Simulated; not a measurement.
A set of 12 reactions (ligand exchange), with CCSD(T)/CBS values in kJ/mol:

```json
{"reaction": "`NB1CS1` + H–F → `FB1CS1` + NH₃", "ΔE": "-2.6"}
{"reaction": "`NB[SiH2]N` + H₂Se → `NB[SiH2][SeH]` + NH₃", "ΔE": "-34.8"}
{"reaction": "`CBF` + `[OH][InH2]` → `FB[O][InH2]` + CH₄", "ΔE": "-168.4"}
{"reaction": "`Cl[SiH2][CH2][GaH2]` + `CNC` → `C[N](C)[GaH2]` + `C[SiH2]Cl`", "ΔE": "-46.1"}
{"reaction": "`C[Si]([AlH2])([SiH3])Cl` + `CN[SiH2]Cl` → `CN([SiH3])[SiH2]Cl` + `C[SiH]([AlH2])Cl`", "ΔE": "-44.7"}
{"reaction": "`[F][Ga]([Cl])[Cl]` + H₂S → `[F][Ga]([SH])[Cl]` + HCl", "ΔE": "14.1"}
{"reaction": "`FC[SiH2]CBr` + `O[SiH3]` → `FC[SiH2]O[SiH3]` + `CBr`", "ΔE": "-112.1"}
{"reaction": "`[SiH3]N[SiH2]Br` + `OCF` → `FCO[SiH2]Br` + `N[SiH3]`", "ΔE": "-22.0"}
{"reaction": "`C#[C][SnH]([CH3])[Cl]` + HCl → `C#[C][SnH]([Cl])[Cl]` + CH₄", "ΔE": "-95.9"}
{"reaction": "`[AlH2][S][SiH3]` + `[OH][AlH][CH2]F` → `F[CH2][AlH][O][SiH3]` + `[AlH2][SH]`", "ΔE": "-45.6"}
{"reaction": "`O[SiH2][SiH](Cl)Cl` + H₂S → `O[SiH2][SiH](S)Cl` + HCl", "ΔE": "32.9"}
{"reaction": "`[BH2][GeH2][OH]` + CH₃NH₂ → `C[NH][GeH2][OH]` + BH₃", "ΔE": "-26.7"}
```

Isolated molecules relaxed with PBE0-D4/def2-TZVP; ΔE leaves out vibrations. CCSD(T)/CBS adds triple-zeta CCSD(T) − MP2 to the extrapolated MP2 energy (def2 sets, frozen cores). This one scheme is used for every species. DFT in def2-TZVPP. B3LYP here is the variant with VWN-RPA as its local correlation; programs differ in this. Elements past krypton have def2 core potentials. For Br, Ga, Ge, In, Se, Sn outer-core shells are correlated without core-valence functions, which leaves a few kJ/mol of doubt a bond. Scalar relativity is left out up to krypton. Each species was taken in one conformer, which may not be the lowest. Close contacts that the SMILES don't draw, and that count in the energies: Ga···Cl 2.78 Å in `Cl[SiH2][CH2][GaH2]`.

**Question.** Give the mean, mean absolute and largest difference (level minus CCSD(T)/CBS, kJ/mol) for: PBE-D4, r2SCAN-D4, PBE0-D4, ωB97X-V, ωB97M-V, PBE, PBE0, B3LYP, HF/def2-TZVPP, SCS-MP2/def2-TZVPP, CCSD/def2-TZVPP, HF/def2-QZVPP, SCS-MP2/def2-QZVPP, MP2/CBS(def2). (Estimate.)

**Answer.** Computed: 
```tsv
level	mean	mean absolute	largest
PBE-D4	4.9	7.9	23.0
r2SCAN-D4	-0.2	3.1	9.5
PBE0-D4	3.9	5.9	16.2
ωB97X-V	0.4	2.7	5.1
ωB97M-V	0.4	2.2	5.8
PBE	5.2	7.8	24.3
PBE0	4.2	5.5	17.0
B3LYP	-0.8	6.3	-9.1
HF/def2-TZVPP	-6.1	13.0	-27.1
SCS-MP2/def2-TZVPP	-2.7	4.6	-10.4
CCSD/def2-TZVPP	-0.7	3.3	-7.6
HF/def2-QZVPP	-6.7	14.0	-29.3
SCS-MP2/def2-QZVPP	-2.7	4.2	-9.7
MP2/CBS(def2)	-1.0	2.7	-8.0
```

The largest T1 diagnostic in the set is 0.017, for `[OH][InH2]` (customary mark 0.02).

CCSD(T)/CBS is a level of theory with its own doubt, and the functionals carry their triple-zeta basis error, so these figures describe this set and don't rank the functionals.

Wall times of runs on species here (2 to 13 atoms): PBE-D4/def2-TZVPP single point (43 runs), 0.2 to 4.6 s each on 2 to 4 threads; r2SCAN-D4/def2-TZVPP single point (43 runs), 0.45 to 9 s each on 2 to 4 threads; wB97X-V/def2-TZVPP single point (43 runs), 0.4 to 15 s each on 2 to 4 threads; wB97M-V/def2-TZVPP single point (43 runs), 0.55 to 21 s each on 2 to 4 threads; PBE0-D4/def2-TZVP relaxation (43 runs), 0.6 s to 5.1 min each on 2 to 4 threads, plus one NVIDIA H100 GPU for one of the runs; PBE0-D4/def2-TZVP vibrational analysis (34 runs), 1.2 s to 3.5 min each on 2 to 4 threads. They ran on various AMD EPYC, Arm Neoverse and Intel Xeon processors (where recorded). Some hosts and some GPUs were shared, and the program was a development build.
